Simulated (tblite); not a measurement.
Start geometry of `[CH2]OCCOCF` [radical] from a force field or distance geometry (Å):
```
atom  x, y, z in Å
C1     2.196    0.515    0.467
O2     2.076   -0.263   -0.682
C3     0.939   -1.046   -0.516
C4    -0.230   -0.069   -0.391
O5    -1.440   -0.749   -0.216
C6    -2.429    0.254   -0.111
F7    -2.115    1.035    0.990
H8     3.116    0.197    1.016
H9     2.275    1.575    0.142
H10    0.763   -1.761   -1.345
H11    0.977   -1.693    0.400
H12   -0.281    0.610   -1.244
H13   -0.105    0.573    0.532
H14   -3.440   -0.138   -0.094
H15   -2.305    0.967   -0.981
```

Problem. What comes out of this run: GFN2-xTB geometry optimisation, gas phase (tblite 0.8.0)?

Solution. 
```
atom  x, y, z in Å
C1     2.6492    0.5232    0.2670
O2     2.1185   -0.1870   -0.7692
C3     0.9175   -0.8580   -0.5046
C4    -0.2559    0.1207   -0.3786
O5    -1.4413   -0.6324   -0.1634
C6    -2.5767    0.1208   -0.0970
F7    -2.5949    0.9079    1.0344
H8     2.3924    0.2500    1.2756
H9     3.5972    0.9661    0.0365
H10    0.7427   -1.5312   -1.3469
H11    0.9869   -1.4485    0.4184
H12   -0.3468    0.7146   -1.2991
H13   -0.0777    0.8028    0.4626
H14   -3.4303   -0.5611   -0.0248
H15   -2.6849    0.8201   -0.9442
```

The energy falls by 24.6 kcal/mol over 93 L-BFGS steps, the largest force on an atom goes from 3.01 to 0.010 eV/Å, and the atoms move by 0.510 Å rms after alignment. The bond that changes most is O5–C6 (ends: oxygen bonded to 2 C; carbon bonded to F, O and 2 H), which shortens by 0.049 Å. Bonds longer at the end by more than 0.005 Å: 4 of 14; shorter: 9. Among the angles that change most is O2–C1–H8, from 108.4° to 119.1°. Among the dihedrals that turn most is H8–C1–O2–C3, from 114° to 24°. Rotational constants go from 5839, 1329, 1145 to 6993, 1087, 986.9 MHz. The orientation of the end geometry is arbitrary; only internal coordinates are fixed.

Hardware: Arm Neoverse V1, one thread, on a shared host. Cost: 0.47 s wall.

Its GFN2-xTB frequencies are all real (lowest 48 cm⁻¹). 3 starts were optimised and ended at 0.00, 0.23 and 1.18 kcal/mol (GFN2-xTB); the lowest of these is shown.

One conformer stands for the species.

These are computed values.
